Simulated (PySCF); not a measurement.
Computed IR spectrum (relative IR intensity) of a molecule C5H6O2. Geometry optimised at PBE0-D3(BJ)/def2-SVP. One conformer was computed; it need not be the lowest. Method: PySCF with PBE0-D3(BJ)/def2-SVP. Harmonic, unscaled wavenumbers; measured fundamentals usually lie a few per cent lower.

ν (cm⁻¹): 186 (vw), 349 (vw), 692 (m), 712 (m), 834 (w), 869 (w), 955 (vw), 1025 (vw), 1031 (m), 1150 (vs), 1157 (w), 1203 (w), 1343 (m), 1409 (w), 1418 (m), 1430 (w), 3002 (s), 3015 (m), 3064 (w), 3075 (m), 3491 (m) (against the strongest line: vs over 80 %, s over 45 %, m over 15 %, w over 4 %, vw less)

Question: Identify the compound among the candidates.
(A) C=C1OC=CCO1
(B) C#CCC1OCO1
(C) O=C1CC=CCO1
(D) C=CC=C1OCO1

Answer: B, C#CCC1OCO1
